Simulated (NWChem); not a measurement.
System: GaH₃SF₂; SMILES of its parts S.[F][GaH][F]

```xyz
7

Ga     0.0045     0.6471    -0.3309
H     -0.0067     1.0493    -1.8246
F      1.4605     0.7571     0.6657
F     -1.4346     0.7628     0.6893
S      0.0028    -1.9283    -0.0509
H      0.9947    -1.7047     0.8436
H     -0.9713    -1.7025     0.8623
```
Atoms are numbered in this order, from 1.

Level: PBE0/def2-SVP (NWChem), optimised geometry, unscaled harmonic frequencies. 

```json
[
 {"frequency (cm⁻¹)": "89", "IR intensity (km/mol)": "0.9"},
 {"frequency (cm⁻¹)": "143", "IR intensity (km/mol)": "35.0"},
 {"frequency (cm⁻¹)": "176", "IR intensity (km/mol)": "23.4"},
 {"frequency (cm⁻¹)": "191", "IR intensity (km/mol)": "30.1"},
 {"frequency (cm⁻¹)": "204", "IR intensity (km/mol)": "35.7"},
 {"frequency (cm⁻¹)": "425", "IR intensity (km/mol)": "16.8"},
 {"frequency (cm⁻¹)": "441", "IR intensity (km/mol)": "12.7"},
 {"frequency (cm⁻¹)": "542", "IR intensity (km/mol)": "180.5"},
 {"frequency (cm⁻¹)": "598", "IR intensity (km/mol)": "84.0"},
 {"frequency (cm⁻¹)": "669", "IR intensity (km/mol)": "37.6"},
 {"frequency (cm⁻¹)": "696", "IR intensity (km/mol)": "59.7"},
 {"frequency (cm⁻¹)": "1187", "IR intensity (km/mol)": "0.2"},
 {"frequency (cm⁻¹)": "2069", "IR intensity (km/mol)": "96.6"},
 {"frequency (cm⁻¹)": "2693", "IR intensity (km/mol)": "21.0"},
 {"frequency (cm⁻¹)": "2715", "IR intensity (km/mol)": "24.7"}
]
```

The zero-point energy comes out as 18.3 kcal/mol and the thermal correction to the enthalpy at 298.15 K (with zero-point energy) comes out as 23.4 kcal/mol. The heat capacity Cv is 22.3 cal/(mol K), the entropy at 298.15 K and 1 atm (symmetry number 1) is 84.4 cal/(mol K) and the dipole moment is 3.21 D.

Rigid rotor and harmonic oscillator; modes under 100 cm⁻¹ make the entropy uncertain.
